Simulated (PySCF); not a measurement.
A PySCF script (with the pyscf-properties extension) for the NMR shieldings of SMILES C[C@@H]1CC[Se][C@@H]1F, C5H9FSe, on a GFN2-xTB geometry:

```python
import basis_set_exchange as bse
import numpy as np
from pyscf import gto, dft
from pyscf.prop import nmr

atoms = """
C    -1.853311    0.273717   -0.324450
C    -0.399970    0.406896    0.115125
C     0.594035   -0.127485   -0.916562
C     1.989318    0.021225   -0.335679
Se    1.838013   -0.453452    1.585284
C    -0.128963   -0.371252    1.398108
F    -0.616943   -1.646000    1.309707
H    -2.520900    0.637495    0.453489
H    -2.024388    0.854221   -1.227652
H    -2.093668   -0.767363   -0.527158
H    -0.169951    1.459151    0.320217
H     0.515281    0.415418   -1.859364
H     0.373433   -1.180347   -1.104408
H     2.719774   -0.637967   -0.802571
H     2.343398    1.052127   -0.390335
H    -0.572758    0.072560    2.294837
"""
names = dict.fromkeys(["C", "Se", "F", "H"], "pcSseg-1")
basis = {el: gto.basis.parse(bse.get_basis(n, elements=[el], fmt="nwchem")) for el, n in names.items()}
mol = gto.M(atom=atoms, basis=basis, charge=0, verbose=0)
mf = dft.RKS(mol, xc="PBE0")
mf.grids.level = 2
mf.grids.alignment = dft.numint.BLKSIZE   # the property module wants whole blocks of grid points
mf.conv_tol = 1e-9
mf.kernel()

calc = nmr.RKS(mf)   # GIAO
C = mf.mo_coeff
Co = C[:, mf.mo_occ > 0]
resp = mf.gen_response(singlet=True, hermi=2)
def vind(x):   # induced exchange potential for any number of trial vectors
    d = np.einsum("pi,xij,qj->xpq", C, 2 * x.reshape(-1, C.shape[1], Co.shape[1]), Co, optimize=True)
    return np.einsum("xpq,pi,qj->xij", resp(d - d.transpose(0, 2, 1)), C, Co, optimize=True).ravel()
mo1, _ = nmr.rhf.solve_mo1(calc, with_cphf=vind)
sigma = calc.kernel(mo1)
for i, s in enumerate(sigma):   # ppm
    w = np.linalg.eigvalsh((s + s.T) / 2)
    print("%2d %-2s iso %8.1f  s11 %8.1f  s22 %8.1f  s33 %8.1f" % (i, mol.atom_pure_symbol(i), w.mean(), *w))
```

Question: What are the results?

Answer: 
```
 0 C  iso    170.8  s11    160.2  s22    163.5  s33    188.7
 1 C  iso    136.2  s11    115.0  s22    138.6  s33    154.9
 2 C  iso    148.2  s11    114.4  s22    161.3  s33    169.1
 3 C  iso    151.1  s11    113.4  s22    165.1  s33    174.9
 4 Se iso   1351.2  s11    911.6  s22   1097.6  s33   2044.4
 5 C  iso     73.1  s11     31.5  s22     81.1  s33    106.6
 6 F  iso    357.3  s11    304.3  s22    328.7  s33    438.7
 7 H  iso     30.4  s11     25.3  s22     27.8  s33     38.2
 8 H  iso     30.5  s11     25.3  s22     28.5  s33     37.8
 9 H  iso     30.4  s11     26.0  s22     29.3  s33     35.8
10 H  iso     29.9  s11     25.2  s22     29.3  s33     35.1
11 H  iso     29.8  s11     24.1  s22     28.4  s33     37.0
12 H  iso     29.7  s11     26.0  s22     28.2  s33     34.9
13 H  iso     28.6  s11     22.7  s22     26.1  s33     37.1
14 H  iso     28.7  s11     22.3  s22     26.6  s33     37.1
15 H  iso     25.5  s11     21.6  s22     25.3  s33     29.4
```

These numbers come from an equivalent density-fitted implementation of the same equations, which agrees with the script to about 0.01 ppm for H and up to a few tenths of a ppm for heavy atoms, so last digits may differ.

Relativistic effects, spin–orbit coupling among them, are left out; they matter for Se and for the light atoms bonded to it.

Size and cost of the density-fitted run: 188 basis functions, 23 s wall time on 1 thread of an Intel Xeon 6975P-C, shared host; peak memory 0.85 GiB.
